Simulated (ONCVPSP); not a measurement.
thulium ONCV: all-electron and pseudo phase curves

thulium, optimised norm-conserving Vanderbilt (ONCV), made with ONCVPSP 4.0.1 (PBE, scalar-relativistic). Core [Kr] 4d10, reference 4f13 5s2 5p6 6s2. Waves: 5s+6s: rc 2.35 bohr, ncon 4, nbas 7, qcut 5 1/bohr, 2 projectors; 5p: rc 2.10 bohr, ncon 4, nbas 8, qcut 6.9 1/bohr, 2 projectors, debl 0.6 Ha; d scattering state at 0.43 Ha: rc 2.15 bohr, ncon 5, nbas 8, qcut 4 1/bohr, 2 projectors, debl 1 Ha; 4f: rc 1.15 bohr, ncon 3, nbas 7, qcut 17.4 1/bohr, 2 projectors, debl 3.4 Ha. Local part: polynomial inside 1.05 bohr (lpopt 5, dvloc0 4 Ha). Core correction: none.

In the p channel the program set the typed energies aside and used -0.989, 0.250 Ha. In the d channel the program set the typed energies aside and used 0.050, 1.050 Ha.

The phase is arctan(r·R′/R) of the radial function R(r), unwrapped; energies in Ha, scanned from -3 to 5 Ha. A pole is an energy at which the radial function vanishes at the test radius. The pseudo phase is shifted by a multiple of π to meet the all-electron one at the reference energy, and phase errors are pseudo minus all-electron; the curves can meet again beyond the range given. Levels narrower than the energy grid can be missing from the lists of poles.

A narrow feature of the pseudo curve, probably an extra level, lies near 0.42 Ha in the s channel; the grid steps over it, so the window and error are not given (n/a).

```csv
channel,radius (bohr),reference energy (Ha),"poles, all-electron","poles, pseudo",unbroken range about the reference energy with phases within 0.05 rad,phase error 1 Ha above the reference energy (rad)
s,2.39,-0.14,"-1.88, 2.47","-1.88, 2.53",n/a,n/a
p,2.13,-0.99,-0.56,"-0.56, 4.73",the whole range,-0.000
d,2.18,0.05,1.09,1.09,the whole range,+0.000
f,1.17,-0.11,0.74,0.74,the whole range,+0.000
```

Note: no bound ghost flagged; GHOST(+) flagged for s at 13.4 eV.

Phases in the s channel:

```json
{"E (Ha)": "-2.98", "all-electron": "1.308", "pseudo": "1.308"}
{"E (Ha)": "-2.54", "all-electron": "1.233", "pseudo": "1.232"}
{"E (Ha)": "-2.10", "all-electron": "0.299", "pseudo": "0.298"}
{"E (Ha)": "-1.66", "all-electron": "-1.742", "pseudo": "-1.742"}
{"E (Ha)": "-1.22", "all-electron": "-1.877", "pseudo": "-1.878"}
{"E (Ha)": "-0.78", "all-electron": "-2.027", "pseudo": "-2.028"}
{"E (Ha)": "-0.34", "all-electron": "-2.347", "pseudo": "-2.348"}
{"E (Ha)": "0.10", "all-electron": "-3.257", "pseudo": "-3.259"}
{"E (Ha)": "0.54", "all-electron": "-4.132", "pseudo": "-4.046"}
{"E (Ha)": "0.98", "all-electron": "-4.433", "pseudo": "-4.423"}
{"E (Ha)": "1.42", "all-electron": "-4.565", "pseudo": "-4.558"}
{"E (Ha)": "1.86", "all-electron": "-4.641", "pseudo": "-4.635"}
{"E (Ha)": "2.30", "all-electron": "-4.694", "pseudo": "-4.688"}
{"E (Ha)": "2.74", "all-electron": "-4.740", "pseudo": "-4.733"}
{"E (Ha)": "3.18", "all-electron": "-4.785", "pseudo": "-4.776"}
{"E (Ha)": "3.62", "all-electron": "-4.839", "pseudo": "-4.827"}
{"E (Ha)": "4.06", "all-electron": "-4.918", "pseudo": "-4.899"}
{"E (Ha)": "4.50", "all-electron": "-5.080", "pseudo": "-5.042"}
{"E (Ha)": "4.94", "all-electron": "-5.641", "pseudo": "-5.522"}
```

Time and hardware: the ONCVPSP run behind this took 7.2 s of wall time on one thread (processor not recorded).
